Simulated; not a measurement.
Np+, configuration [Rn] 5f4.25 6d1 7s0.75 (fractional occupations, a model configuration).

Calculated with a radial shooting solver on a logarithmic mesh with Libxc functionals: Dirac Kohn-Sham, PBE, spin-unpolarised, spherical densities, point nucleus; open shells fill j = l - 1/2 first.

Energy parts (hartree):
| part | energy |
|---|---|
| total | -28879.2654 |
| kinetic | 35663.7712 |
| electron-nucleus | -74788.8338 |
| Hartree | 10734.1425 |
| exchange-correlation | -488.3452 |

Orbitals (lengths in bohr, moments of r in powers of bohr; r(max) is where P^2 peaks):
1s1/2: occ. 2; eigenvalue (hartree) -4371.080; <r^2> 0.0002534; <1/r> 125.5; r(max) 0.007950; <r> 0.01342
2s1/2: occ. 2; eigenvalue (hartree) -819.7978; <r^2> 0.003728; <1/r> 31.79; r(max) 0.04771; <r> 0.05555
2p1/2: occ. 2; eigenvalue (hartree) -790.5278; <r^2> 0.002565; <1/r> 31.66; r(max) 0.03396; <r> 0.04493
2p3/2: occ. 4; eigenvalue (hartree) -641.9804; <r^2> 0.003729; <1/r> 23.07; r(max) 0.04303; <r> 0.05531
3s1/2: occ. 2; eigenvalue (hartree) -207.7991; <r^2> 0.02413; <1/r> 11.54; r(max) 0.1348; <r> 0.1447
3p1/2: occ. 2; eigenvalue (hartree) -194.5479; <r^2> 0.02167; <1/r> 11.43; r(max) 0.1247; <r> 0.1359
3p3/2: occ. 4; eigenvalue (hartree) -160.2202; <r^2> 0.02778; <1/r> 9.158; r(max) 0.1427; <r> 0.1546
3d3/2: occ. 4; eigenvalue (hartree) -139.4309; <r^2> 0.02082; <1/r> 9.062; r(max) 0.1097; <r> 0.1332
3d5/2: occ. 6; eigenvalue (hartree) -132.5132; <r^2> 0.02244; <1/r> 8.610; r(max) 0.1144; <r> 0.1387
4s1/2: occ. 2; eigenvalue (hartree) -53.43073; <r^2> 0.1117; <1/r> 4.945; r(max) 0.2998; <r> 0.3143
4p1/2: occ. 2; eigenvalue (hartree) -47.45090; <r^2> 0.1113; <1/r> 4.829; r(max) 0.2958; <r> 0.3126
4p3/2: occ. 4; eigenvalue (hartree) -38.45254; <r^2> 0.1386; <1/r> 4.049; r(max) 0.3305; <r> 0.3493
4d3/2: occ. 4; eigenvalue (hartree) -28.98835; <r^2> 0.1377; <1/r> 3.870; r(max) 0.3181; <r> 0.3456
4d5/2: occ. 6; eigenvalue (hartree) -27.34020; <r^2> 0.1463; <1/r> 3.711; r(max) 0.3281; <r> 0.3566
4f5/2: occ. 6; eigenvalue (hartree) -14.89736; <r^2> 0.1392; <1/r> 3.449; r(max) 0.2784; <r> 0.3448
4f7/2: occ. 8; eigenvalue (hartree) -14.46386; <r^2> 0.1434; <1/r> 3.389; r(max) 0.2828; <r> 0.3502
5s1/2: occ. 2; eigenvalue (hartree) -12.06919; <r^2> 0.4775; <1/r> 2.199; r(max) 0.6216; <r> 0.6535
5p1/2: occ. 2; eigenvalue (hartree) -9.73326; <r^2> 0.5182; <1/r> 2.085; r(max) 0.6391; <r> 0.6792
5p3/2: occ. 4; eigenvalue (hartree) -7.57794; <r^2> 0.6457; <1/r> 1.796; r(max) 0.7111; <r> 0.7585
5d3/2: occ. 4; eigenvalue (hartree) -4.17093; <r^2> 0.8160; <1/r> 1.573; r(max) 0.7667; <r> 0.8475
5d5/2: occ. 6; eigenvalue (hartree) -3.85094; <r^2> 0.8711; <1/r> 1.513; r(max) 0.7902; <r> 0.8756
5f5/2: occ. 4.25; eigenvalue (hartree) -0.34242; <r^2> 2.510; <1/r> 0.9580; r(max) 1.015; <r> 1.414
5f7/2: occ. 0; eigenvalue (hartree) -0.30811; <r^2> 2.716; <1/r> 0.9285; r(max) 1.036; <r> 1.465
6s1/2: occ. 2; eigenvalue (hartree) -2.00038; <r^2> 2.334; <1/r> 0.9233; r(max) 1.323; <r> 1.445
6p1/2: occ. 2; eigenvalue (hartree) -1.32760; <r^2> 2.948; <1/r> 0.8146; r(max) 1.444; <r> 1.619
6p3/2: occ. 4; eigenvalue (hartree) -0.98178; <r^2> 3.915; <1/r> 0.6917; r(max) 1.643; <r> 1.864
6d3/2: occ. 1; eigenvalue (hartree) -0.28140; <r^2> 9.979; <1/r> 0.4386; r(max) 2.284; <r> 2.920
6d5/2: occ. 0; eigenvalue (hartree) -0.26041; <r^2> 11.10; <1/r> 0.4148; r(max) 2.401; <r> 3.078
7s1/2: occ. 0.75; eigenvalue (hartree) -0.33304; <r^2> 15.92; <1/r> 0.3334; r(max) 3.317; <r> 3.769
7p1/2: occ. 0; eigenvalue (hartree) -0.21519; <r^2> 24.37; <1/r> 0.2669; r(max) 4.053; <r> 4.658
7p3/2: occ. 0; eigenvalue (hartree) -0.18170; <r^2> 31.17; <1/r> 0.2343; r(max) 4.651; <r> 5.276

The highest occupied level is 6d3/2 at -7.657 eV. The configuration is held as typed, so some empty levels lie below it. Summed over all electrons, <r^2> = 76.73 bohr^2, which gives a Langevin (diamagnetic) susceptibility term of -60.8 x 10^-6 cm^3/mol. The density falls to 0.001 e/bohr^3 at r = 4.65 bohr.

Timing: the calculation behind this took 0.34 s of wall time on one thread (processor not recorded).
